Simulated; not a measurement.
PBE exchange is replaced step by step with exact exchange (0 % is PBE, 25 % PBE0; no dispersion term), basis def2-TZVP. System: H₂Au₂⁺ (the lowest doublet isomer of a short search). Charge 1, multiplicity 2. Geometry: PBE-D4/def2-TZVP, each spin state at its own.

The relaxed quartet has other bonds than the doublet, so its gap is one between isomers.

Geometry of the doublet:

Cartesian coordinates in Å:
```
Au 0.279 0.528 1.183
Au -0.171 -0.531 -1.208
H -0.196 -1.983 -0.660
H 0.088 1.986 0.686
```

In the def2 sets Au takes a core potential; there is no spin–orbit coupling. The structure comes from a short search, and lower isomers may exist.

HOMO and LUMO are taken over both spins.

```csv
exact exchange (%),HOMO (eV),LUMO (eV),gap (eV),⟨S²⟩,quartet − doublet (kJ/mol)
0,-11.92,-11.34,0.57,0.752,287.8
5,-12.11,-11.16,0.95,0.753,284.1
10,-12.30,-10.97,1.33,0.755,280.3
15,-12.50,-10.78,1.72,0.757,276.6
25,-12.90,-10.40,2.50,0.761,269.1
50,-13.94,-9.45,4.49,0.777,250.8
```

(1) Fit a straight line to the column «quartet − doublet (kJ/mol)» against the share of exact exchange and predict its value at 35 %.

Results:

(1) With x = exact exchange (%) and y = quartet − doublet (kJ/mol): mean x = 17.5, mean y = 274.8; Σ(x − x̄)(y − ȳ) = -1212, Σ(x − x̄)² = 1638; slope b = -0.7399, intercept a = ȳ − b·x̄ = 287.7. The residuals of the fitted rows reach 0.1. At x = 35 the line gives 287.7 + (-0.7399 × 35) = 261.8; the run gave 261.8, the same within rounding.

Time and hardware: 14 timed runs behind this (inputs of 4 atoms) took 1.1 to 2.1 s of wall time each (median 1.3 s), on 4 threads of Arm Neoverse V2. Launch command: `dft run in.yaml --threads 4 --pin off --events-out ev --progress --plain --max-ram 3916MiB`. The hosts were shared, so the times are rough. The program was a development build.
